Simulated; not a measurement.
`FC(C=S)N[SiH3]` and `C=NC(F)N[SiH3]` differ in one atom or group.

PBE0-D4/def2-TZVP geometries, multiplicity 1. Each molecule was computed in one conformer, which needn't be the lowest.

```tsv
property	`FC(C=S)N[SiH3]`
size of the dipole moment (PBE/def2-TZVPP) / D	2.42
LUMO energy (ωB97M-V/def2-TZVPP) / eV	-0.34
HOMO–LUMO gap (B3LYP/def2-TZVPP) / eV	3.79
LUMO energy (PBE/def2-TZVPP) / eV	-3.44
size of the dipole moment (ωB97M-V/def2-TZVPP) / D	2.40
HOMO–LUMO gap (ωB97M-V/def2-TZVPP) / eV	8.63
```

Problem. What does the change do to each property? (An estimate is asked.)

Solution. The program gave:
```tsv
property	`C=NC(F)N[SiH3]`	shift
size of the dipole moment (PBE/def2-TZVPP) / D	1.00	-1.42
LUMO energy (ωB97M-V/def2-TZVPP) / eV	1.34	1.68
HOMO–LUMO gap (B3LYP/def2-TZVPP) / eV	6.28	2.49
LUMO energy (PBE/def2-TZVPP) / eV	-1.96	1.48
size of the dipole moment (ωB97M-V/def2-TZVPP) / D	1.12	-1.28
HOMO–LUMO gap (ωB97M-V/def2-TZVPP) / eV	11.30	2.67
```

With PBE0 the HOMO falls by 0.88 eV and the LUMO rises by 1.68 eV, so the gap widens by about 2.56 eV. PBE moves the HOMO by -0.70 eV and ωB97M-V by -0.99 eV. Dipoles are sizes alone; their direction can turn.

B3LYP here is the variant with VWN-RPA as its local correlation; programs differ in this.

Positive LUMOs are unbound, so they and the gaps depend on the basis.

Wall-clock times of runs on species here (12 to 13 atoms): PBE0-D4/def2-TZVPP single point (2 runs), 1.6 to 3.3 s each; wB97M-V/def2-TZVPP single point (2 runs), 3.5 to 9.5 s each; PBE0-D4/def2-TZVP relaxation (2 runs), 17 to 56 s each. They ran on one NVIDIA H100 GPU, with 2 threads of AMD EPYC 7R13. The hosts and some GPUs were shared, so the times are rough. The program was a development build.
